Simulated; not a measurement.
Values are calculated unless marked as measured or tabulated.
Ionisation ladder of thorium, from Th I to Th IX. Each ion is in the ground configuration listed by NIST, and IE = E(next ion) - E(this ion). Code: a radial shooting solver on a logarithmic mesh with Libxc functionals. Model: scalar-relativistic Kohn-Sham, r2SCAN, spin-polarised, spherical densities, finite nucleus; open shells are filled with parallel spins first (spin-orbit coupling, left out, can overturn this in heavy ions); meta-GGA in the generalised Kohn-Sham scheme; Fermi nuclear charge, rms radius 5.7848 fm.

species,configuration,E (hartree),"IE, Delta-SCF (eV)",-e(HOMO) (eV),HOMO,<r> HOMO (bohr),"IE, NIST (eV)",kind,error (eV)
Th I,[Rn] 6d2 7s2,-26436.6301,6.595,3.568,6d up,3.08,6.307,exp.,+0.289
Th II,[Rn] 6d1 7s2,-26436.3877,11.471,9.785,6d up,2.84,12.1,exp.,-0.629
Th III,[Rn] 5f1 6d1,-26435.9662,17.454,13.611,5f up,1.66,18.32,semi-emp.,-0.866
Th IV,[Rn] 5f1,-26435.3248,28.790,22.400,5f up,1.57,28.65,exp.,+0.142
Th V,[Rn],-26434.2667,61.176,55.551,6p,1.81,58,theory,+3.176
Th VI,[Hg] 6p5,-26432.0185,72.550,66.895,6p down,1.77,69,theory,+3.450
Th VII,[Hg] 6p4,-26429.3524,83.803,78.272,6p down,1.73,82,theory,+1.803
Th VIII,[Hg] 6p3,-26426.2727,100.66,94.425,6p up,1.69,95,theory,+5.7
Th IX,[Hg] 6p2,-26422.5735,113.21,107.01,6p up,1.66,118,theory,-4.8

Reference values: NIST Atomic Spectra Database (exp. = measured, semi-emp. = semi-empirical, theory = theoretical value adopted there). Errors are taken from the NIST values before rounding. The ionisation energy per charge of the ion left behind rises most, in proportion, at Th V ([Rn]), from 7.198 to 12.235 eV. Against the entries that are not theoretical the mean signed error is -1.2 % and the largest -5.2 %. Open shells are spherical and high-spin; term and fine-structure splittings are not resolved. Spin-orbit splitting is averaged out at the scalar-relativistic level.

Cost: 10 timed runs behind this needed 0.27 to 3.8 s of wall time each (median 0.29 s), on one thread (processor not recorded).
